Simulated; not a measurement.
Values are calculated unless marked as measured or tabulated.
The boron ion B+, 4 electrons, occupied as [He] 2s2. Level of theory: non-relativistic Kohn-Sham, MS2 meta-GGA, spin-unpolarised, spherical densities, point nucleus; meta-GGA in the generalised Kohn-Sham scheme (a radial shooting solver on a logarithmic mesh with Libxc functionals).

Unscreened Slater integrals over Kohn-Sham orbitals (eV).

integral    value
F0(2s,2s)  13.846
F0(2s,1s)  19.360
G0(2s,1s)  1.3842
F0(1s,1s)  78.413

Run time: the calculation behind this took 0.06 s on one thread (processor not recorded).
